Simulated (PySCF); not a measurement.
Caution: the restricted solution is unstable towards spin-unrestricted or complex orbitals, so a lower solution exists.

# [W(CO)] (charge 0, multiplicity 1)

Level of theory: PySCF with B3LYP-D3(BJ)/def2-TZVP // PBE-D3(BJ)/def2-SVP.

- HOMO: -4.32 eV
- dipole moment: 6.14 D
- LUMO: -3.90 eV
- HOMO–LUMO gap: 0.42 eV
- mean distance from the central atom to its bonded neighbours: 1.844 Å
- coordination number: 1
- charge on the central atom (Mulliken): 0.25 e
- mean C–O bond length of the carbonyls: 1.188 Å
- total energy: -180.2742 Ha
- cost: roughly 8 core-seconds

Bonded distances (Å): W1–C3 1.844, O2–C3 1.188. Bond angles (°): W1–C3–O2 180.0.
Charge 0, spin multiplicity 1.
